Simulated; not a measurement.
Program: an electronic-structure code.

input.yaml

```yaml
crystal:
  lattice:
    - [5.048742, 0.0, 0.0]
    - [0.0, 10.097485, 0.0]
    - [0.0, 0.0, 17.1647]
  atoms:
    - { symbol: H, position: [0.4277868, 0.0, 0.0582591] }
    - { symbol: H, position: [0.0722132, 0.0, 0.0582591] }
    - { symbol: H, position: [0.9277868, 0.0, 0.0582591] }
    - { symbol: H, position: [0.5722132, 0.0, 0.0582591] }
    - { symbol: H, position: [0.4277868, 0.25, 0.0582591] }
    - { symbol: H, position: [0.0722132, 0.25, 0.0582591] }
    - { symbol: H, position: [0.9277868, 0.25, 0.0582591] }
    - { symbol: H, position: [0.5722132, 0.25, 0.0582591] }
    - { symbol: H, position: [0.4277868, 0.5, 0.0582591] }
    - { symbol: H, position: [0.0722132, 0.5, 0.0582591] }
    - { symbol: H, position: [0.9277868, 0.5, 0.0582591] }
    - { symbol: H, position: [0.5722132, 0.5, 0.0582591] }
    - { symbol: H, position: [0.4277868, 0.75, 0.0582591] }
    - { symbol: H, position: [0.0722132, 0.75, 0.0582591] }
    - { symbol: H, position: [0.9277868, 0.75, 0.0582591] }
    - { symbol: H, position: [0.5722132, 0.75, 0.0582591] }
    - { symbol: C, position: [0.25, 0.0, 0.0952362] }
    - { symbol: C, position: [0.75, 0.0, 0.0952362] }
    - { symbol: C, position: [0.25, 0.25, 0.0952362] }
    - { symbol: C, position: [0.75, 0.25, 0.0952362] }
    - { symbol: C, position: [0.25, 0.5, 0.0952362] }
    - { symbol: C, position: [0.75, 0.5, 0.0952362] }
    - { symbol: C, position: [0.25, 0.75, 0.0952362] }
    - { symbol: C, position: [0.75, 0.75, 0.0952362] }
    - { symbol: C, position: [0.25, 0.125, 0.1472324] }
    - { symbol: C, position: [0.75, 0.125, 0.1472324] }
    - { symbol: C, position: [0.25, 0.375, 0.1472324] }
    - { symbol: C, position: [0.75, 0.375, 0.1472324] }
    - { symbol: C, position: [0.25, 0.625, 0.1472324] }
    - { symbol: C, position: [0.75, 0.625, 0.1472324] }
    - { symbol: C, position: [0.25, 0.875, 0.1472324] }
    - { symbol: C, position: [0.75, 0.875, 0.1472324] }
    - { symbol: C, position: [-1.802e-05, 0.12481902, 0.19384432] }
    - { symbol: C, position: [0.50001569, 0.12481834, 0.19384176] }
    - { symbol: C, position: [-0.00014711, 0.37481847, 0.20500177] }
    - { symbol: C, position: [0.5001458, 0.37482057, 0.20499773] }
    - { symbol: C, position: [-0.00051212, 0.62443844, 0.19380056] }
    - { symbol: C, position: [0.50050275, 0.62444465, 0.19379319] }
    - { symbol: C, position: [8.135e-05, 0.87528021, 0.20491345] }
    - { symbol: C, position: [0.49991652, 0.87527658, 0.20490909] }
    - { symbol: C, position: [-6.256e-05, 0.00854767, 0.25380223] }
    - { symbol: C, position: [0.50006078, 0.00854763, 0.25379504] }
    - { symbol: C, position: [-4.746e-05, 0.24143234, 0.25399915] }
    - { symbol: C, position: [0.50004279, 0.24142936, 0.25399294] }
    - { symbol: C, position: [-0.00029253, 0.50827681, 0.25370441] }
    - { symbol: C, position: [0.50028008, 0.50828613, 0.2536833] }
    - { symbol: C, position: [0.00032035, 0.74215413, 0.2538947] }
    - { symbol: C, position: [0.49967649, 0.74214552, 0.25387744] }
    - { symbol: C, position: [0.25000354, 0.05606679, 0.293866] }
    - { symbol: C, position: [0.74999423, 0.05566149, 0.29418668] }
    - { symbol: C, position: [0.25000856, 0.19327373, 0.29365784] }
    - { symbol: C, position: [0.74998411, 0.19294119, 0.29349123] }
    - { symbol: C, position: [0.25001455, 0.55611398, 0.29324872] }
    - { symbol: C, position: [0.74998774, 0.55438554, 0.29576439] }
    - { symbol: C, position: [0.25001279, 0.69326408, 0.29396018] }
    - { symbol: C, position: [0.7499947, 0.69313089, 0.29176294] }
    - { symbol: Cl, position: [0.7427048, 0.39729533, 0.44922486] }
    - { symbol: H, position: [0.74646815, 0.48216786, 0.38789759] }
basis:
  ecutwfc: 420.0
kpoints:
  mp_grid: { grid: [2, 1, 1] }
hamiltonian:
  xc: pbe
  dispersion: d3bj
  pseudopotentials: { kind: paw, paw: { folder: soft_1 } }
scf:
  occupations: { method: fermi_dirac, width: 0.02 }
  lower_state_search: "off"
  max_iter: 98
neb:
  images: 5
  f_tol: 0.03
  initial_path: idpp
  max_iterations: 8
  optimiser: fire
  constraints:
    - { sites: [0, 1, 2, 3, 4, 5, 6, 7, 8, 9, 10, 11, 12, 13, 14, 15, 16, 17, 18, 19, 20, 21, 22, 23, 24, 25, 26, 27, 28, 29, 30, 31] }
  final_atoms:
    - { symbol: H, position: [0.42778688, 0.0, 0.0582591] }
    - { symbol: H, position: [0.07221316, 0.0, 0.0582591] }
    - { symbol: H, position: [0.92778692, 0.0, 0.0582591] }
    - { symbol: H, position: [0.5722132, 0.0, 0.0582591] }
    - { symbol: H, position: [0.42778688, 0.25, 0.0582591] }
    - { symbol: H, position: [0.07221316, 0.25, 0.0582591] }
    - { symbol: H, position: [0.92778692, 0.25, 0.0582591] }
    - { symbol: H, position: [0.5722132, 0.25, 0.0582591] }
    - { symbol: H, position: [0.42778688, 0.49999999, 0.0582591] }
    - { symbol: H, position: [0.07221316, 0.49999999, 0.0582591] }
    - { symbol: H, position: [0.92778692, 0.49999999, 0.0582591] }
    - { symbol: H, position: [0.5722132, 0.49999999, 0.0582591] }
    - { symbol: H, position: [0.42778688, 0.74999999, 0.0582591] }
    - { symbol: H, position: [0.07221316, 0.74999999, 0.0582591] }
    - { symbol: H, position: [0.92778692, 0.74999999, 0.0582591] }
    - { symbol: H, position: [0.5722132, 0.74999999, 0.0582591] }
    - { symbol: C, position: [0.25000002, 0.0, 0.09523615] }
    - { symbol: C, position: [0.75000006, 0.0, 0.09523615] }
    - { symbol: C, position: [0.25000002, 0.25, 0.09523615] }
    - { symbol: C, position: [0.75000006, 0.25, 0.09523615] }
    - { symbol: C, position: [0.25000002, 0.49999999, 0.09523615] }
    - { symbol: C, position: [0.75000006, 0.49999999, 0.09523615] }
    - { symbol: C, position: [0.25000002, 0.74999999, 0.09523615] }
    - { symbol: C, position: [0.75000006, 0.74999999, 0.09523615] }
    - { symbol: C, position: [0.25000002, 0.125, 0.1472324] }
    - { symbol: C, position: [0.75000006, 0.125, 0.1472324] }
    - { symbol: C, position: [0.25000002, 0.37499999, 0.1472324] }
    - { symbol: C, position: [0.75000006, 0.37499999, 0.1472324] }
    - { symbol: C, position: [0.25000002, 0.62499999, 0.1472324] }
    - { symbol: C, position: [0.75000006, 0.62499999, 0.1472324] }
    - { symbol: C, position: [0.25000002, 0.87499999, 0.1472324] }
    - { symbol: C, position: [0.75000006, 0.87499999, 0.1472324] }
    - { symbol: C, position: [-0.00364911, 0.12612921, 0.19455521] }
    - { symbol: C, position: [0.50363251, 0.12613551, 0.19455585] }
    - { symbol: C, position: [-0.00016465, 0.37514261, 0.20418965] }
    - { symbol: C, position: [0.50015704, 0.37514972, 0.20417804] }
    - { symbol: C, position: [0.00321757, 0.623697, 0.19451522] }
    - { symbol: C, position: [0.49681841, 0.6237078, 0.19450766] }
    - { symbol: C, position: [-1.883e-05, 0.87490447, 0.2040073] }
    - { symbol: C, position: [0.50000833, 0.87489555, 0.20400459] }
    - { symbol: C, position: [-0.00419072, 0.00661182, 0.25368962] }
    - { symbol: C, position: [0.50417197, 0.00660209, 0.25369246] }
    - { symbol: C, position: [-0.00053006, 0.24204539, 0.25273004] }
    - { symbol: C, position: [0.50050382, 0.24205418, 0.25273379] }
    - { symbol: C, position: [0.00094836, 0.50814138, 0.25293636] }
    - { symbol: C, position: [0.49910079, 0.50814495, 0.25290632] }
    - { symbol: C, position: [0.004047, 0.74332194, 0.25368234] }
    - { symbol: C, position: [0.49596511, 0.74328958, 0.2536483] }
    - { symbol: C, position: [0.24999886, 0.05664695, 0.29213363] }
    - { symbol: C, position: [0.74997926, 0.04687423, 0.29448003] }
    - { symbol: C, position: [0.2499918, 0.1946077, 0.29282575] }
    - { symbol: C, position: [0.74998186, 0.20314491, 0.29968934] }
    - { symbol: C, position: [0.24994735, 0.54609149, 0.30060313] }
    - { symbol: C, position: [0.74997043, 0.55532142, 0.29248436] }
    - { symbol: C, position: [0.24999795, 0.70220964, 0.29399146] }
    - { symbol: C, position: [0.74999552, 0.69352204, 0.2925826] }
    - { symbol: Cl, position: [0.74997039, 0.27213777, 0.3961685] }
  order_check: true
```

Command:

```bash
$ dft run input.yaml --threads 2 --pin off --max-ram 5120MiB --backend cpu --events-out ev --progress --plain --runs-dir out
```

Does this input run?

The program refused the input.

```
Error: invalid value for `neb.final_atoms`: lists 57 atoms but crystal.atoms has 58 — the final endpoint must contain the same atoms in the same order
```

Run time: the PBE-D3(BJ) path search behind this (58 atoms in its input) lasted 0.03 s of wall time on 2 threads of Arm Neoverse V1. The host was shared, and the program was a development build.
